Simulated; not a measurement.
Reaction (formal exchange of groups at the Al–O bond): `[OH][Al]([OH])[OH]` + `C=CF` → `[OH][AlH][OH]` + `O/C=C\F`

Computed with an electronic-structure code on PBE0-D4/def2-TZVP structures; ΔE is electronic, products minus reactants. CBS: MP2 limit from def2 TZ/QZ plus the TZ coupled-cluster correction, frozen cores. This one scheme is used for every species. Functionals use def2-TZVPP. B3LYP here is the variant with VWN-RPA as its local correlation; programs differ in this. HSE06 is defined as in plane-wave codes. One conformer a species, not always the lowest.

| level | ΔE (kJ/mol) | difference from CCSD(T)/CBS |
| --- | --- | --- |
| PBE-D4 | 185.1 | -23.8 |
| r2SCAN-D4 | 200.7 | -8.2 |
| B97M-V | 190.3 | -18.6 |
| B3LYP-D4 | 199.6 | -9.3 |
| HSE06-D4 | 192.3 | -16.6 |
| B2PLYP | 206.1 | -2.8 |
| BLYP | 193.9 | -15.0 |
| r2SCAN | 200.6 | -8.3 |
| r2SCAN0 | 204.0 | -4.9 |
| BHLYP | 206.0 | -2.9 |
| LC-ωPBE | 197.2 | -11.7 |
| RPA@PBE/def2-TZVPP | 199.1 | -9.8 |
| CCSD/def2-SVP | 191.8 | -17.1 |
| CCSD(T)/def2-SVP | 188.5 | -20.4 |
| SCS-MP2/def2-TZVPP | 212.2 | 3.3 |
| MP2/CBS(def2) | 217.0 | 8.1 |
| CCSD(T)/CBS | 208.9 | 0 |

Q: What do rigid-rotor, harmonic-oscillator terms from PBE0-D4/def2-TZVP frequencies (298.15 K, 1 bar) make of the CCSD(T)/CBS value? (Best estimate.)

A: The calculation gave: ΔZPE = -4.6 kJ/mol, ΔH = +203.5 kJ/mol, ΔS = 0 J/(mol·K), ΔG = +203.4 kJ/mol.

Largest T1 diagnostic among the species: 0.013.

From BLYP to BHLYP (50 % exact exchange), in def2-TZVPP and without D4, ΔE moves by +12.1 kJ/mol. At CCSD(T), def2-SVP lies −20.4 kJ/mol from the extrapolated value and def2-TZVPP −1.2 kJ/mol. Leaving LDA and LC-ωPBE aside and taking each functional with its dispersion term where it has one, the values, not all of them listed here, spread over 21.7 kJ/mol, from PBE-D4 to BHLYP-D4. LDA lies −8.0 kJ/mol from PBE without D4.

CCSD(T)/CBS has its own doubt, a few kJ/mol and more with outer-core shells, so smaller differences from it don't rank the levels.

Wall times of runs on species here (6 to 7 atoms): CCSD(T)/def2-SVP single point (4 runs), 0.3 to 1.9 s each on 2 to 4 threads; HSE06-D4/def2-TZVPP single point, 1.1 s on 2 threads; BHLYP-D4/def2-TZVPP single point (4 runs), 0.45 to 2.1 s each on 2 to 4 threads; r2SCAN-D4/def2-TZVPP single point (4 runs), 0.75 to 3.7 s each on 2 to 4 threads; PBE0-D4/def2-TZVP relaxation (4 runs), 2.6 to 18 s each on 2 to 4 threads; PBE0-D4/def2-TZVP vibrational analysis (4 runs), 11 to 61 s each on 2 to 4 threads. They ran on various Arm Neoverse and Intel Xeon processors (where recorded). Some hosts were shared, so the times are rough. The program was a development build.
